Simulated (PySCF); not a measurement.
Caution: the restricted solution is unstable towards spin-unrestricted or complex orbitals, so a lower solution exists and this singlet may not be the ground state.  The multiplicity was assumed; other spin states weren't computed.

B3LYP has the VWN-RPA correlation part, as in Gaussian. Delta-SCF ions had no search for a lower state. 

Z-matrix (Å, degrees):
```
Cr
Cr 1 1.6294
N 2 1.9835 1 99.26
H 3 1.0168 2 133.63 1 -179.98
C 3 1.3284 4 114.23 2 -179.99
N 5 1.3284 3 117.20 4 -180.00
H 6 1.0168 5 114.23 3 179.98
H 5 1.1060 6 121.40 7 -0.03
N 2 1.9835 1 99.26 6 179.99
H 9 1.0168 2 133.63 1 179.98
C 9 1.3284 10 114.23 2 179.99
N 11 1.3284 9 117.20 10 180.00
H 12 1.0168 11 114.23 9 -179.98
H 11 1.1060 9 121.40 10 -0.01
```
Charge 0, multiplicity 1.

What LUMO, vertical ionisation energy (Delta-SCF), total energy, dipole moment and HOMO does B3LYP-D3(BJ)/def2-TZVP // r2SCAN-D4/def2-SVP in PySCF 2.14.0 give?


```
Quantity                                        Value
--------------------------------------  -------------
LUMO                                         -0.90 eV
vertical ionisation energy (Delta-SCF)        6.05 eV
total energy                            -2388.0103 Ha
dipole moment                               0.000 e·Å
HOMO                                         -4.28 eV
```
